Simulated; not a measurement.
Results of a calculation; reference values are marked as such.
Cl III, configuration [Ne] 3s2 3p3.

Level of theory: non-relativistic Kohn-Sham, PBE, spin-unpolarised, spherical densities, point nucleus (a radial shooting solver on a logarithmic mesh with Libxc functionals).

Energy parts (hartree):
| part | energy |
|---|---|
| total | -458.51653 |
| kinetic | 458.00689 |
| electron-nucleus | -1076.59658 |
| Hartree | 187.25025 |
| exchange-correlation | -27.17709 |

Orbitals (lengths in bohr, moments of r in powers of bohr; r(max) is where P^2 peaks; r(90%) holds 90 % of the orbital's charge):
| orbital | occ. | eigenvalue (hartree) | r(90%) | r(max) |
|---|---|---|---|---|
| 1s | 2 | -101.7649 | 0.163 | 0.05991 |
| 2s | 2 | -10.24760 | 0.697 | 0.3635 |
| 2p | 6 | -8.06780 | 0.675 | 0.3022 |
| 3s | 2 | -1.64343 | 2.16 | 1.254 |
| 3p | 3 | -1.16465 | 2.45 | 1.350 |

The highest occupied level is 3p at -31.692 eV. Virial ratio -V/T = 2.00111.

Time and hardware: the run behind this took 0.08 s on one thread of Arm Neoverse N1. The host was shared with other jobs, which can slow a run.
